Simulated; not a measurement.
The numbers below are computed, except where a source is named.
Cm20+, 76 electrons, occupied as [Xe] 4f14 5d8. Level of theory: scalar-relativistic Kohn-Sham, PBE, spin-polarised, spherical densities, finite nucleus; open shells are filled with parallel spins first (spin-orbit coupling, left out, can overturn this in heavy ions); Fermi nuclear charge, rms radius 5.8153 fm (a radial shooting solver on a logarithmic mesh with Libxc functionals).

Normalised radial functions P(r) = r R(r), r in bohr:

r,4f down,5s up
0.0005973,0.0000,0.1286
0.0007777,0.0000,0.1523
0.001013,0.0000,0.1788
0.001329,0.0000,0.2089
0.001731,0.0000,0.2397
0.002254,0.0000,0.2702
0.002958,0.0000,0.2980
0.003852,0.0000,0.3165
0.005016,0.0000,0.3196
0.006584,0.0001,0.2968
0.008573,0.0003,0.2388
0.01116,0.0007,0.1362
0.01465,0.0019,-0.0185
0.01908,0.0048,-0.2020
0.02484,0.0119,-0.3778
0.03261,0.0289,-0.4752
0.04246,0.0658,-0.3996
0.05529,0.1420,-0.1075
0.07258,0.2923,0.3388
0.0945,0.5412,0.6527
0.1231,0.9051,0.5223
0.1615,1.3516,-0.1480
0.2103,1.7201,-0.8378
0.2739,1.8451,-0.8139
0.3595,1.6109,0.1623
0.4681,1.1160,1.2591
0.6095,0.5865,1.5756
0.8,0.2111,1.0421
1.042,0.0501,0.3984
1.356,0.0068,0.0823
1.78,0.0004,0.0073
2.318,0.0000,0.0003

4f down: eigenvalue -893.40 eV, 0 radial nodes, <r> = 0.324 bohr, 90 % of the charge inside 0.499 bohr. 5s up: eigenvalue -781.06 eV, 4 radial nodes at r = 0.0142, 0.0593, 0.154, 0.347 bohr, <r> = 0.600 bohr, 90 % of the charge inside 0.841 bohr.

Cost: the calculation behind this needed 0.26 s of wall time on one thread (processor not recorded).
